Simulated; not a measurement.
Results of a calculation; reference values are marked as such.
Task: Ionisation of the curium ion Cm51+, [Kr] 4d9, to [Kr] 4d8 as the strength of local exchange is varied. Level of theory: Dirac Kohn-Sham, Slater X-alpha exchange (alpha = 2/3 is LDA exchange), no correlation, spin-unpolarised, spherical densities, finite nucleus; open shells fill j = l - 1/2 first; Fermi nuclear charge, rms radius 5.8153 fm (a radial shooting solver on a logarithmic mesh with Libxc functionals).

| alpha | E(Cm51+) (hartree) | exchange (hartree) | IE (eV) | -e of the level emptied (eV) | <r> of it (bohr) |
|---|---|---|---|---|---|
| 0.579 | -29449.0158 | -338.7621 | 3036.4 | 2998.2 (4d5/2) | 0.3012 |
| 0.667 | -29500.5383 | -390.7853 | 3051.2 | 3013.0 (4d5/2) | 0.3005 |
| 0.789 | -29572.0843 | -463.1428 | 3071.7 | 3033.6 (4d5/2) | 0.2995 |
| 0.844 | -29604.3831 | -495.8521 | 3081.1 | 3042.9 (4d5/2) | 0.2990 |
| 0.846 | -29605.5581 | -497.0425 | 3081.4 | 3043.2 (4d5/2) | 0.2990 |
| 0.936 | -29658.4720 | -550.6897 | 3096.6 | 3058.5 (4d5/2) | 0.2983 |
| 1.018 | -29706.7469 | -599.6975 | 3110.6 | 3072.4 (4d5/2) | 0.2976 |
| ? | -29446.6755 | -336.4008 | 3035.7 | 2997.5 (4d5/2) | 0.3012 |

Which alpha was used in the last row?

Result: alpha = 0.575. NIST Atomic Spectra Database: 3050 eV (theoretical). The Delta-SCF value meets it near alpha = 0.66. Spin polarisation and multiplet splitting are left out, so open shells lie too high by an amount that depends on their filling.

Beside tabulated values, note that spin-unpolarised runs miss the spin-polarisation part of the exchange energy of open shells.

Time and hardware: 16 timed runs behind this took 0.07 to 0.08 s of wall time each (median 0.07 s), on one thread (processor not recorded).
